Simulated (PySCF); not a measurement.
Al(H)2(Me)(AsH3) (CH8AlAs), SMILES [AsH3].[AlH2][CH3] (of its parts, which are bonded in the computed structure), neutral, multiplicity 1.

Coordinates come from a ωB97X-D3(BJ)/def2-SVP optimisation. The structure was generated by enumeration; whether it is a known compound was not checked.

Level of theory: TDA-PBE/def2-SVPD in PySCF 2.14.0.

Vertical excitations. The molecule is in vacuum. State labels are in the subgroup Cs.

| state | symmetry | energy (eV) | λ (nm) | f | main pairs |
|---|---|---|---|---|---|
| S1 | A' | 5.20 | 239 | 0.004 | HOMO→LUMO 74 %, HOMO→LUMO+1 21 % |
| S2 | A" | 5.26 | 236 | 0.000 | HOMO→LUMO+2 64 %, HOMO−1→LUMO 36 % |
| S3 | A" | 5.32 | 233 | 0.003 | HOMO−1→LUMO+1 75 %, HOMO−1→LUMO 12 %, HOMO→LUMO+2 12 % |
| S4 | A' | 5.33 | 233 | 0.030 | HOMO→LUMO+1 76 %, HOMO→LUMO 16 % |
| S5 | A" | 5.36 | 231 | 0.001 | HOMO−1→LUMO 52 %, HOMO−1→LUMO+1 24 %, HOMO→LUMO+2 24 % |
| S6 | A' | 5.60 | 221 | 0.060 | HOMO−1→LUMO+2 82 % |
| S7 | A' | 6.20 | 200 | 0.012 | HOMO→LUMO+3 94 % |
| S8 | A" | 6.29 | 197 | 0.022 | HOMO−1→LUMO+3 98 % |
| S9 | A' | 6.55 | 189 | 0.210 | HOMO−2→LUMO+1 85 % |
| S10 | A' | 6.61 | 187 | 0.106 | HOMO−2→LUMO 81 % |
| T1 | A' | 5.04 | 246 | 0 | HOMO→LUMO 91 % |
| T2 | A" | 5.09 | 244 | 0 | HOMO−1→LUMO 82 %, HOMO→LUMO+2 14 % |
| T3 | A' | 5.14 | 241 | 0 | HOMO→LUMO+1 96 % |
| T4 | A' | 5.22 | 237 | 0 | HOMO−1→LUMO+2 91 % |
Triplets are in the Tamm–Dancoff approximation.
